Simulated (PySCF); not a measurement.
Intended: CH5AlO2, singlet, geometry from GFN2-xTB (such geometries of metal compounds can be far from the true shape), BHANDHLYP/6-31G, TDA (PySCF).

Here is a job for PySCF.
```python
from pyscf import gto, scf, dft, tdscf

mol = gto.M(
    atom='''
Al   -0.37979568   -0.02722167    0.72684580
H    -1.54592248   -0.80876480    1.23852091
O     0.32422214    1.00392571    1.79218659
H     0.71969968    1.59335011    2.41780966
O     0.01954173   -0.32933943   -0.84413349
C     0.30906500   -0.62103284   -2.17938408
H     1.08587093   -1.38794897   -2.23524910
H    -0.58788546   -0.98935847   -2.68343245
H     0.66108026    0.27611056   -2.69476476
''',
    basis='6-31g',
    verbose=4,
)

mf = dft.RKS(mol)
mf.xc = 'bhandhlyp'
mf.kernel()
td = mf.TDA()
td.nstates = 5
td.analyze()
td.kernel()
```

The log (banner, timings and long lists left out):

```
direct_scf_tol = 1e-13
XC library pyscf.dft.libxc version 7.1.2
    S. Lehtola, C. Steigemann, M. J. T. Oliveira, and M. A. L. Marques,  SoftwareX 7, 1–5 (2018)
XC functionals = bhandhlyp
    A. D. Becke,  J. Chem. Phys. 98, 1372 (1993)
    Defined through Gaussian implementation.
radial grids:
    Treutler-Ahlrichs [JCP 102, 346 (1995); DOI:10.1063/1.469408] (M4) radial grids

becke partition: Becke, JCP 88, 2547 (1988); DOI:10.1063/1.454033
pruning grids: <function nwchem_prune>
grids dens level: 3
symmetrized grids: False
atomic radii adjust function: <function treutler_atomic_radii_adjust>
small_rho_cutoff = 0
Set gradient conv threshold to 3.16228e-05
Initial guess from minao.
tot grids = 110504
init E= -434.115096246673
  HOMO = -0.378159243785986  LUMO = -0.0423572812135034  gap/eV = 9.13764
cycle= 1 E= -433.711945810733  delta_E= 0.403  |g|= 0.916  |ddm|= 2.57
  HOMO = -0.19435519441731  LUMO = 0.0711493512257368  gap/eV = 7.22475
cycle= 2 E= -433.637662355636  delta_E= 0.0743  |g|= 1.11  |ddm|= 1.34
  HOMO = -0.335948228865014  LUMO = 0.0378950879854816  gap/eV = 10.17279
cycle= 3 E= -433.872011040497  delta_E= -0.234  |g|= 0.0318  |ddm|= 0.78
  HOMO = -0.329663413680631  LUMO = 0.0394009294076076  gap/eV = 10.04275
cycle= 4 E= -433.872172474348  delta_E= -0.000161  |g|= 0.0222  |ddm|= 0.0407
  HOMO = -0.332455267304046  LUMO = 0.0395434790122977  gap/eV = 10.12260
cycle= 5 E= -433.872267288051  delta_E= -9.48e-05  |g|= 0.00236  |ddm|= 0.0164
  HOMO = -0.332247498686207  LUMO = 0.039664640038056  gap/eV = 10.12024
cycle= 6 E= -433.872268688893  delta_E= -1.4e-06  |g|= 0.000644  |ddm|= 0.00298
  HOMO = -0.332218490342447  LUMO = 0.0396428618233413  gap/eV = 10.11886
cycle= 7 E= -433.872268806433  delta_E= -1.18e-07  |g|= 0.000107  |ddm|= 0.000654
  HOMO = -0.332246382723509  LUMO = 0.0396259804067809  gap/eV = 10.11916
cycle= 8 E= -433.872268811175  delta_E= -4.74e-09  |g|= 1.24e-05  |ddm|= 0.000194
  HOMO = -0.332244457133883  LUMO = 0.0396298043452021  gap/eV = 10.11921
cycle= 9 E= -433.872268811279  delta_E= -1.04e-10  |g|= 1.7e-06  |ddm|= 3.51e-05
  HOMO = -0.332245018400318  LUMO = 0.0396295448746788  gap/eV = 10.11922
Extra cycle  E= -433.87226881128  delta_E= -1.14e-12  |g|= 8.88e-07  |ddm|= 3.81e-06
converged SCF energy = -433.87226881128
Traceback (most recent call last):
  File "input.py", line 24, in <module>
  File "site-packages/pyscf/tdscf/rhf.py", line 416, in analyze
TypeError: unsupported operand type(s) for *: 'NoneType' and 'float'
```

Q: Find the mistake and give the fix.

A: td.analyze() was called ahead of td.kernel(). The run stops with an error: `TypeError: unsupported operand type(s) for *: 'NoneType' and 'float'`. Mend: kernel first.
```diff
 td.nstates = 5
+td.kernel()
 td.analyze()
-td.kernel()
```
The mended run converges to -433.87227 Eh.
